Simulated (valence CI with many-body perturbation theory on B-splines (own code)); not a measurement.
Values are calculated unless marked as measured or tabulated.
## A CI+MBPT run for Rn²¹⁺

Level of theory: relativistic CI+MBPT: five valence electrons over a frozen Dirac-Fock core [Kr] 4d10 4f14, radial functions for each j: 11 s, 11 p, 10 d, 8 f, 5 g, 2 h, with the one-electron correlation potential Σ1 (screened to all orders), the two-electron term Σ2, the three-electron term Σ3, Breit, model QED; selected single and double excitations, second order for the rest, scaled by the run's own slope (own B-spline code, finite nucleus).

Command, and the settings that its task file holds:

```sh
python run_cv.py task.json out
```

```
atom Rn  Z=86  mass_number=222  rms_radius_fm=5.6915
core [Kr] 4d10 4f14
valence 5s2 5p3
avg = 1
basis = M
breit = 1
cap = 32000
capref = 2000
cscale = 1
de = 0.0
dress = 0
eps = 2e-08
extrap = 1
h = 0.27
hh = 1
l2 = 3
lcore = 6
maxit = 60
n2 = 5
natural = 1
nlev = 150
nno = [5, 5, 5, 4, 2, 1]
nroot = 36
nsp = [6, 6, 5, 4, 3, 1]
pt2 = 1
qed = 1
rpa = 1
s1 = 1
s2 = 1
s3 = 1
screen = 1
tol = 2e-05
whole = 1
```

Task: Roughly how long does this run take on one core of Arm Neoverse V1, and how much memory?

Result: 2.3 min on 1 thread of Arm Neoverse V1, on a shared host, peak memory 1.1 GiB.

Log. The first blocks belong to the next ion, which gives the ionisation energy. Fields: 2J, parity (1 odd), roots, reference size, generating configurations, candidates as configurations/state functions, variational space P, stored matrix elements, Davidson steps; e2 is the range of second-order energies in hartree. The first line gives the box (bohr), its intervals, the orbitals and the steps of their self-consistent field. Window is the range of levels sought, series limit the energy at which the first omitted orbital would enter, core excitation an estimate of the first excitation out of the core, left out the lowest levels not solved, and shifts from estimates the range by which levels moved from their first estimate, all in cm⁻¹.

```
rmax 12.7 intervals 62 orbitals 83 references ['5s2 5p3', '5s 5p4', '5s2 5p2 5d', '5p5', '5s 5p3 5d'] scf 5 t 1.7
2J=0 par=0 roots 2 ref 16 generators 6 cand 12761/20291 P 2310/3199 nnz 1.4e+06 it 5
2J=0 par=0 roots 2 ref 16 generators 13 cand 25713/47059 P 3802/5529 nnz 3.1e+06 it 5
   second order: generators 25 cand 40947/79265 e2 -0.00005 -0.00003
reference levels 1216, estimated 16, window 723568 1/cm; series limit 3426682, core excitation 904459
2J=3 par=1 roots 3 ref 126 generators 9 cand 30630/271450 P 1736/6397 nnz 4.9e+06 it 5
2J=3 par=1 roots 3 ref 126 generators 18 cand 60322/699429 P 6525/29718 nnz 8.8e+07 it 6
   second order: generators 36 cand 90605/1209953 e2 -0.00021 -0.00015
2J=5 par=1 roots 1 ref 122 generators 3 cand 23392/245638 P 1285/6399 nnz 6.4e+06 it 4
2J=5 par=1 roots 1 ref 122 generators 12 cand 50833/614901 P 4014/23416 nnz 7.2e+07 it 5
   second order: generators 22 cand 78255/1221831 e2 -0.00025 -0.00025
2J=1 par=1 roots 1 ref 79 generators 4 cand 20063/96020 P 1932/6396 nnz 6e+06 it 5
2J=1 par=1 roots 1 ref 79 generators 13 cand 52244/358988 P 4218/15079 nnz 2.7e+07 it 5
   second order: generators 20 cand 67814/504700 e2 -0.00017 -0.00017
2J=3 par=0 roots 2 ref 166 generators 9 cand 35211/338340 P 1700/6388 nnz 4e+06 it 5
2J=3 par=0 roots 2 ref 166 generators 17 cand 60288/624157 P 6455/31997 nnz 8.3e+07 it 6
   second order: generators 35 cand 86708/1137927 e2 -0.00062 -0.00025
2J=5 par=0 roots 2 ref 178 generators 9 cand 39162/493667 P 1494/6395 nnz 4.2e+06 it 5
2J=5 par=0 roots 2 ref 178 generators 17 cand 57112/741168 P 5771/31987 nnz 9.2e+07 it 8
   second order: generators 32 cand 103581/1606856 e2 -0.00064 -0.00051
left out: unestimated 1052879, estimated 805924, shifts from estimates -94 to 20
operators 10.3
```

The Davidson iterations converged.

No measured levels were compared; by estimate levels hold to about 250 cm⁻¹ or 0.2 % of their energy and the worst to 1 %, as in measured heavy ions of charge 2 to 7; those with d or f electrons hold less well. The list stops below the first excitations out of the core.

```yaml
Valence_energy: -124.0521 hartree
Ionisation_energy: "560 eV (NIST: 580 ± 30 eV (theoretical))"
Reference_configurations_for_the_orbitals: 5s2 5p3, 5s 5p4, 5s2 5p2 5d, 5p5, 5s 5p3 5d
Radial_orbitals: 83
Box_radius: 12.72 bohr
Largest_variational_space: 31997
Lowest_levels: (5s^2 5p1/2^2 5p3/2) J=3/2 0.000, (5s^2 5p1/2 5p3/2^2) J=3/2 38.431, (5s^2 5p1/2 5p3/2^2) J=5/2 41.292, (5s^2 5p1/2 5p3/2^2) J=1/2 44.915, (5s^2 5p3/2^3) J=3/2 83.911, (5s^2 5p1/2^2 5d3/2) J=3/2 84.056 eV
```

Levels are named by their leading jj configuration (3d3/2^4 stands for four electrons in 3d with j = 3/2), which in mixed levels can hold well under half, so a name can repeat and another be missing.
